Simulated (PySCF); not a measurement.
Isomers of C6H18InN. The calculation used PySCF 2.14.0, PBE0-D3(BJ)/def2-SVP geometry optimisation, gas phase, def2 core potentials past Kr. Energies are electronic, without zero-point or thermal terms, for one conformer each. No frequencies were run at this level. Point groups hold within 0.08 Å.

Task: Order them by energy at this level, lowest first, and give relative energies in kJ/mol.
A. In(NEt3)H3, `[H][In]([H])([H])<-[N](CC)(CC)CC`
B. `C[N](C)(C)->[In]([CH3])([CH3])[CH3]` (In(NMe3)Me3)
C. `C[CH2][In](<-[NH3])([CH2]C)[CH2]C` (In(NH3)Et3)

Result: C (0.0), B (21.7), A (40.2).

```json
{"SMILES": "C[CH2][In](<-[NH3])([CH2]C)[CH2]C", "E (Eh)": "-483.78931", "E rel (kJ/mol)": "0.0", "dipole (D)": "3.81", "point group": "C3", "A, B, C (MHz)": "1118, 1113, 748.8"}
{"SMILES": "C[N](C)(C)->[In]([CH3])([CH3])[CH3]", "E (Eh)": "-483.78105", "E rel (kJ/mol)": "21.7", "dipole (D)": "3.73", "point group": "C3", "A, B, C (MHz)": "1502, 934.3, 932.8"}
{"SMILES": "[H][In]([H])([H])<-[N](CC)(CC)CC", "E (Eh)": "-483.77400", "E rel (kJ/mol)": "40.2", "dipole (D)": "4.63", "point group": "C1", "A, B, C (MHz)": "1445, 773.9, 688.7"}
```

Task: How do the relative energies change in single points at PBE0/pcSseg-1 (def2-TZVP on In) (no added dispersion term) on the same geometries?

Result: 
```csv
SMILES,PBE0-D3(BJ)/def2-SVP (kJ/mol),PBE0/pcSseg-1 (def2-TZVP on In) (kJ/mol),shift
C[CH2][In](<-[NH3])([CH2]C)[CH2]C,0.0,0.0,0.0
C[N](C)(C)->[In]([CH3])([CH3])[CH3],21.7,18.6,-3.1
[H][In]([H])([H])<-[N](CC)(CC)CC,40.2,62.2,+22.0
```

Each column counts from its own lowest isomer. The order is unchanged; the largest shift is 22.0 kJ/mol.

Wall time of the runs with 26 atoms in the input: PBE0/pcSseg-1 In:def2-TZVP NMR shielding (3 runs), 81 s to 3.3 min each; PBE0-D3(BJ)/def2-SVP geometry optimisation (3 runs), 4.5 to 20 min each. They ran on one thread of various AMD EPYC, Arm Neoverse and Intel Xeon processors. This isn't a like-for-like benchmark. The hosts were shared, so the times are rough.
